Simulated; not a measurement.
Results of a calculation; reference values are marked as such.
All-electron atom: Fr25+ in [Kr] 4d10 4f14 5s2.

Code: a radial shooting solver on a logarithmic mesh with Libxc functionals. Model: scalar-relativistic Kohn-Sham, PBEsol, spin-polarised, spherical densities, finite nucleus; Fermi nuclear charge, rms radius 5.6951 fm.

Energy parts (hartree):
| part | energy |
|---|---|
| total | -23985.3248 |
| kinetic | 27621.1731 |
| electron-nucleus | -58747.9020 |
| Hartree | 7538.6609 |
| exchange-correlation | -397.2568 |

Orbitals (lengths in bohr, moments of r in powers of bohr):
| orbital | occ. | eigenvalue (hartree) | <1/r> |
|---|---|---|---|
| 1s | 2 | -3746.245 | 111.3 |
| 2s | 2 | -705.0098 | 26.21 |
| 2p | 6 | -600.0886 | 22.51 |
| 3s | 2 | -191.3887 | 9.707 |
| 3p | 6 | -161.7826 | 8.651 |
| 3d | 10 | -133.8595 | 8.079 |
| 4s | 2 | -63.38495 | 4.238 |
| 4p | 6 | -53.60586 | 3.786 |
| 4d | 10 | -43.01431 | 3.435 |
| 4f | 14 | -31.52939 | 3.111 |
| 5s | 2 | -28.78982 | 2.053 |

The highest occupied level is 5s at -783.41 eV. Summed over all electrons, <r^2> = 6.856 bohr^2, which gives a Langevin (diamagnetic) susceptibility term of -5.43 x 10^-6 cm^3/mol.

Cost: the calculation behind this needed 0.24 s of wall time on one thread (processor not recorded).
